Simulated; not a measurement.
Co3+, configuration [Ar] 3d4 4p2 (not the ground configuration). Calculated with a radial shooting solver on a logarithmic mesh with Libxc functionals: non-relativistic Kohn-Sham, SCAN, spin-polarised, spherical densities, point nucleus; open shells are filled with parallel spins first; meta-GGA in the generalised Kohn-Sham scheme.

Radial electron density D(r) = 4 pi r^2 rho(r):

r (bohr)  D(r) (e/bohr)   spin D(r)
0.002753          1.097  -0.0000542
0.003585          1.779  -0.0000870
0.004668          2.845   -0.000137
0.006078          4.471   -0.000208
0.007914          6.867   -0.000300
0.01022           10.12   -0.000392
0.01331           14.53   -0.000425
0.01733           19.87   -0.000217
0.02257           25.49    0.000658
0.02939           30.19     0.00311
0.03796           32.41     0.00860
0.04943           31.40      0.0203
0.06437           28.02      0.0422
0.08382           25.67      0.0799
0.1091            27.82       0.143
0.1421            33.68       0.258
0.1836            36.64       0.493
0.239             30.97        1.02
0.3113            19.90        2.05
0.4053            13.93        3.57
0.5278            16.01        4.88
0.6872            17.42        4.95
0.8877            12.69        3.65
1.156             5.950        2.14
1.505             2.375        1.50
1.96              1.458        1.36
2.552            0.9326       0.928
3.323            0.3394       0.339
4.293           0.05769      0.0577
5.589          0.003385     0.00338

D(r) has 3 maxima, at r = 0.0402, 0.179, 0.645 bohr, and minima at 0.0859, 0.418 bohr, inside which lie 2.11, 10.64 electrons.

Cost: the calculation behind this took 0.14 s of wall time on one thread (processor not recorded).
